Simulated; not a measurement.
## Nudged elastic band run: Re

input.yaml

```yaml
crystal:
  lattice:
    - [5.52, 0.0, 0.0]
    - [-4.14, 7.17069, 0.0]
    - [0.0, 0.0, 4.4574]
  atoms:
    - { symbol: Re, position: [-0.05463009, -0.03105499, 0.09112878] }
    - { symbol: Re, position: [0.07678207, 0.17058443, 0.68073887] }
    - { symbol: Re, position: [-0.01450864, 0.3668175, 0.01535011] }
    - { symbol: Re, position: [0.15868477, 0.55802064, 0.50166994] }
    - { symbol: Re, position: [0.03044805, 0.69630462, -0.01424949] }
    - { symbol: Re, position: [0.18858643, 0.91289983, 0.51132235] }
    - { symbol: Re, position: [0.49193708, 0.02131021, -0.00704527] }
    - { symbol: Re, position: [0.70058039, 0.21344292, 0.45622643] }
    - { symbol: Re, position: [0.59915686, 0.38946226, -0.18734089] }
    - { symbol: Re, position: [0.7158211, 0.62067783, 0.44581912] }
    - { symbol: Re, position: [0.48502183, 0.66965971, -0.0153848] }
    - { symbol: Re, position: [0.6172332, 0.88173119, 0.52019274] }
    - { symbol: Re, position: [0.34092453, 0.30782046, 0.25180531] }
basis:
  ecutwfc: 420.0
kpoints:
  mp_grid: { grid: [4, 3, 4] }
hamiltonian:
  xc: pbe
scf:
  occupations: { method: gaussian, width: 0.05 }
  lower_state_search: "off"
neb:
  images: 3
  f_tol: 0.05
  initial_path: linear
  max_iterations: 80
  spring: 1.0
  final_atoms:
    - { symbol: Re, position: [-0.05325979, -0.02287469, 0.02399088] }
    - { symbol: Re, position: [0.07865852, 0.18939077, 0.55989564] }
    - { symbol: Re, position: [-0.04639527, 0.32895152, 0.03244681] }
    - { symbol: Re, position: [0.16308829, 0.52124688, 0.49545222] }
    - { symbol: Re, position: [0.06053627, 0.69688291, -0.14798752] }
    - { symbol: Re, position: [0.17776611, 0.92856147, 0.48577867] }
    - { symbol: Re, position: [0.49204022, 0.00399983, 0.0251245] }
    - { symbol: Re, position: [0.6505854, 0.22067658, 0.55065347] }
    - { symbol: Re, position: [0.40675493, 0.27649275, 0.13135124] }
    - { symbol: Re, position: [0.80256758, 0.61606694, 0.29164427] }
    - { symbol: Re, position: [0.44709955, 0.67457261, 0.05429298] }
    - { symbol: Re, position: [0.62013067, 0.86590047, 0.54091458] }
    - { symbol: Re, position: [0.53904976, 0.47794341, -0.279356] }
  order_check: true
```

Command:

```bash
$ dft run input.yaml --threads 4 --pin off --max-ram 10240MiB --backend cpu --events-out ev --progress --plain --runs-dir out
```

Output, in part (warnings, iteration lines):

```
NEB end point (image 0): max|allowed force component| = 1.771e-2 eV/Å (the criterion of neb.relax_end_points is 1.000e-2)
NEB end point (image 4): max|allowed force component| = 2.146e-2 eV/Å (the criterion of neb.relax_end_points is 1.000e-2)
NEB iter   1: max|band force component| = 3.187e3 eV/Å  barrier→ = 928.5275 eV  barrier← = 928.5274 eV  Δτ_max = 0.2000 Å  (57 SCF iters)
NEB iter   2: max|band force component| = 6.926e2 eV/Å  barrier→ = 192.2557 eV  barrier← = 192.2557 eV  Δτ_max = 0.0973 Å  (22 SCF iters)
NEB iter   3: max|band force component| = 4.349e2 eV/Å  barrier→ = 120.9208 eV  barrier← = 120.9207 eV  Δτ_max = 0.1966 Å  (20 SCF iters)
NEB iter   4: max|band force component| = 1.656e2 eV/Å  barrier→ = 51.7509 eV  barrier← = 51.7509 eV  Δτ_max = 0.1969 Å  (21 SCF iters)
NEB iter   5: max|band force component| = 8.317e1 eV/Å  barrier→ = 27.0541 eV  barrier← = 27.0541 eV  Δτ_max = 0.1971 Å  (21 SCF iters)
NEB iter   6: max|band force component| = 4.921e1 eV/Å  barrier→ = 16.2297 eV  barrier← = 16.2296 eV  Δτ_max = 0.1982 Å  (21 SCF iters)
NEB iter   7: max|band force component| = 4.732e1 eV/Å  barrier→ = 17.7417 eV  barrier← = 17.7417 eV  Δτ_max = 0.2000 Å  (19 SCF iters)
NEB iter   8: max|band force component| = 3.636e1 eV/Å  barrier→ = 12.6370 eV  barrier← = 12.6370 eV  Δτ_max = 0.1948 Å  (19 SCF iters)
[... lines left out ...]
NEB iter  80: max|band force component| = 7.028e-1 eV/Å  barrier→ = 2.4031 eV  barrier← = 2.4031 eV  CI = image 3  Δτ_max = 0.0482 Å  (18 SCF iters)
Error: NEB band did not converge after 80 iterations: max|band force component| = 7.03e-1 eV/Å (threshold 5.0e-2); raise `neb.max_iterations` in a new run, which can start from the last band evaluated (`neb.initial_path`, with `crystal.atoms` and `neb.final_atoms` set to its first and last images), …
```

The run ended unconverged. The band didn't meet its force threshold, so its energies are provisional: the largest band force was still 0.70 eV/Å, and over the last iterations the top moved between 2.40 and 2.50 eV. Neighbouring images lie up to 2.6 Å apart, so the band is torn or far too coarse. Limits of this set-up: coarse k mesh, a small cell, in which the defect meets its images, a typed lattice constant that wasn't relaxed here.

Final band (atoms are numbered from 1 in the order of the input):

```json
{"image": "0", "path coordinate (Å)": "0.00", "energy (eV)": "0.00", "Re1–Re13 (Å)": "2.65", "Re5–Re9 (Å)": "2.58", "Re6–Re13 (Å)": "3.16"}
{"image": "1", "path coordinate (Å)": "2.44", "energy (eV)": "0.54", "Re1–Re13 (Å)": "3.92", "Re5–Re9 (Å)": "2.91", "Re6–Re13 (Å)": "3.93"}
{"image": "2", "path coordinate (Å)": "4.89", "energy (eV)": "0.16", "Re1–Re13 (Å)": "3.87", "Re5–Re9 (Å)": "3.98", "Re6–Re13 (Å)": "3.90"}
{"image": "3", "path coordinate (Å)": "7.33", "energy (eV)": "2.40", "Re1–Re13 (Å)": "3.32", "Re5–Re9 (Å)": "3.38", "Re6–Re13 (Å)": "3.82"}
{"image": "4", "path coordinate (Å)": "9.98", "energy (eV)": "0.00", "Re1–Re13 (Å)": "3.83", "Re5–Re9 (Å)": "3.76", "Re6–Re13 (Å)": "3.78"}
```

The run took 41 min on 4 threads of Intel(R) Xeon(R) Platinum 8488C (Sapphire Rapids) (shared host), peak memory 2.2 GiB.
